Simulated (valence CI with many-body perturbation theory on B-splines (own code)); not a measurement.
Db: calculated level list

Level of theory: relativistic CI+MBPT: five valence electrons over a frozen Dirac-Fock core [Rn] 5f14, a basis of 7 s, 7 p, 8 d, 6 f, 4 g, 1 h functions for each j, with the one-electron correlation potential Σ1, the two-electron term Σ2, the three-electron term Σ3, Breit, model QED; selected CI, second order for the rest, scaled by the run's own slope (own B-spline code, finite nucleus).

With an open or low-lying d shell, typical errors are a few hundred cm⁻¹, and configurations can be misplaced against each other by 1,000 to 3,000. Among the levels kept, up to 1300 cm⁻¹ of a level comes from second order outside the variational space, and about a tenth of that is noise between levels of different J, which matters for small intervals.

Levels 1 to 45 of 52, with energies above the lowest level, 6d³7s² ⁴F_3/2. "Leading %" is the weight of the configuration and term that name the level; weights of strongly mixed levels are sums over their largest components and can fall short. Lifetimes count E1, E2, E3, M1 and M2 decay at the calculated energies, and are blank where another channel may lead or the interval is too uncertain; long ones can be off by a factor of two.

```
No.  Configuration  Term     J  E (cm⁻¹)  Leading %     Lifetime      g
  1         6d³7s²    ⁴F   3/2       0.0         63               0.558
  2         6d³7s²    ⁴F   5/2      4783         81       278 ms  1.045
  3         6d³7s²    ⁴P   3/2      7682         39       273 ms  1.347
  4       6d²7s²7p   ⁴G°   5/2      7828         48      20.0 μs  0.749
  5         6d³7s²    ⁴F   7/2      7900         64       1.14 s  1.153
  6         6d³7s²    ⁴P   1/2      8272         56       1.25 s  2.177
  7         6d³7s²    ⁴F   9/2      9597         37       13.3 s  1.170
  8       6d²7s²7p   ⁴F°   3/2     12524         40       460 ns  0.641
  9         6d³7s²    ⁴P   5/2     13691         69       230 ms  1.530
 10         6d³7s²    ²G   7/2     13988         60      5.21 ms  0.995
 11       6d²7s²7p   ⁴D°   1/2     14028         21      1.63 μs  1.096
 12         6d³7s²    ²D   3/2     15276         36       670 μs  1.147
 13         6d³7s²    ²H   9/2     15498         46       160 ms  1.105
 14       6d²7s²7p   ²D°   5/2     16092         18      2.24 μs  1.065
 15         6d³7s²    ²P   1/2     16210         58      5.53 ms  1.330
 16       6d²7s²7p   ⁴G°   7/2     16288         61      3.86 μs  1.023
 17       6d²7s²7p   ⁴D°   3/2     16400         24      14.5 μs  1.084
 18       6d²7s²7p   ⁴D°   1/2     16420         27      3.08 μs  1.211
 19         6d³7s²    ²D   5/2     18067         68       667 μs  1.199
 20       6d²7s²7p   ⁴F°   5/2     18938         34       458 ns  1.085
 21          6d⁴7s    ⁶D   1/2     19141         60       350 μs  2.955
 22        6d³7s7p   ⁶G°   3/2     19799         33       379 ns  0.646
 23         6d³7s²    ²H  11/2     20526         89       280 ms  1.091
 24          6d⁴7s    ⁶D   3/2     20829         78       532 μs  1.797
 25         6d³7s²    ²F   5/2     20895         62       233 μs  0.957
 26       6d²7s²7p   ⁴G°   9/2     21420         22      1.34 μs  1.128
 27         6d³7s²    ²F   7/2     22126         69       287 μs  1.126
 28        6d³7s7p   ⁶G°   3/2     22436         27       113 ns  0.819
 29       6d²7s²7p   ⁴F°   7/2     22725         28       306 ns  1.125
 30          6d⁴7s    ⁶D   5/2     22880         86       866 μs  1.625
 31       6d²7s²7p   ⁴D°   1/2     23161         63       105 ns  0.079
 32         6d³7s²    ²G   9/2     23184         46      9.62 ms  1.086
 33        6d³7s7p   ⁶G°   5/2     23422         28       213 ns  1.113
 34         6d³7s²    ²P   3/2     23637         47      7.38 μs  1.221
 35       6d²7s²7p   ⁴F°   3/2     23839         19       110 ns  1.061
 36          6d⁴7s    ⁶D   7/2     24654         81       352 μs  1.538
 37        6d³7s7p   ⁶G°   5/2     24706         37      75.9 ns  0.952
 38       6d²7s²7p   ⁴D°   7/2     25619         29       109 ns  1.187
 39          6d⁴7s    ⁶D   9/2     26293         70       396 μs  1.482
 40        6d³7s7p   ⁶G°   7/2     26752         43       292 ns  1.145
 41       6d²7s²7p   ⁴P°   3/2     26981         13       479 ns  1.331
 42       6d²7s²7p   ⁴G°   9/2     27418         46  1.00e+03 ns  1.130
 43       6d²7s²7p   ²F°   5/2     27654         28       215 ns  1.088
 44        6d³7s7p   ⁶F°   1/2     27902         29      60.3 ns  1.007
 45       6d²7s²7p   ⁴D°   7/2     28041         14       526 ns  1.207
```

Names give the largest LS component (configuration and term), which can be under half, so a name can repeat, a term be missing and a line seem to break the LS rules; names also repeat where a configuration has a term twice.

The ionisation energy to 6d²7s² ³F2 of the next ion comes out as 7.0567 eV (NIST: 6.8 ± 0.5 eV (theoretical)). All 52 levels together are meant to be complete up to 30281 cm⁻¹.

Run time: the run behind this needed 18 min of wall time on one thread of Intel Xeon at 2.3 GHz. The host was shared, so the time is rough.
